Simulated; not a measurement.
Two isomers of CH8OSi3: A = `C[SiH]1[SiH2]O[SiH2]1`, B = `C1O[SiH2][SiH2][SiH2]1`.

Program: an electronic-structure code. Geometries: PBE0-D4/def2-TZVP. ΔE: electronic, gas phase. CCSD(T)/CBS is the MP2 limit (def2-TZVPP, def2-QZVPP) plus CCSD(T) − MP2 in def2-TZVPP, frozen cores. DFT in def2-TZVPP. B3LYP here is the variant with VWN-RPA as its local correlation; programs differ in this.

Task: Which is lower in electronic energy at CCSD(T)/CBS, and by how much? (Best estimate.)

Result: The calculation gave: A, by 150.0 kJ/mol.

Task: Give E(B) − E(A) in kJ/mol with B3LYP-D4, B3LYP, HF/def2-TZVPP, CCSD(T)/def2-TZVPP, PBE0-D4, MP2/def2-TZVPP, CCSD/def2-TZVPP. (An estimate is asked.)

Result: The calculation gave: B3LYP-D4 142.1, B3LYP 145.9, HF/def2-TZVPP 152.5, CCSD(T)/def2-TZVPP 147.4, PBE0-D4 141.0, MP2/def2-TZVPP 157.6, CCSD/def2-TZVPP 148.5. None reverses the order clearly.

Largest T1 diagnostic: 0.014.

The D4 term adds −3.8 kJ/mol with B3LYP and −1.8 kJ/mol with PBE0; it sums over pairs of atoms, weighted by their polarisabilities, and B3LYP, whose exchange is more repulsive, gets the larger term. From PBE to PBE0 (25 % exact exchange), in def2-TZVPP and without D4, E(B) − E(A) moves by +4.5 kJ/mol.

Wall-clock times of runs on species here (13 atoms): PBE0-D4/def2-TZVPP single point (2 runs), 5.5 to 6.5 s each; PBE0-D4/def2-TZVP vibrational analysis, 4.6 min. They ran on 4 threads of Arm Neoverse V1 or Intel Xeon Platinum 8375C. The hosts were shared, and the program was a development build.
